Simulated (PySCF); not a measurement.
**Electron correlation in At (astatine, neutral)**

[Xe] 4f14 5d10 6s2 6p5, 2P determinant. Calculation: PySCF 2.14, in def2-QZVPPD with the def2 core potential (60 electrons); scalar relativity through the core potential. Frozen: 5s2 5p6 5d10; 7 electrons correlated.

```tsv
level	correlation energy (mhartree)
CCSD	-130.76
(T)	-4.53
CCSD(T)	-135.29
```

Diagnostics: T1 = 0.0064, D1 = 0.0173, largest double amplitude 0.030.

Spin-orbit coupling, absent here, splits the open shell strongly.

Cost of the coupled-cluster step: roughly 26 core-seconds, for 7 correlated electrons.
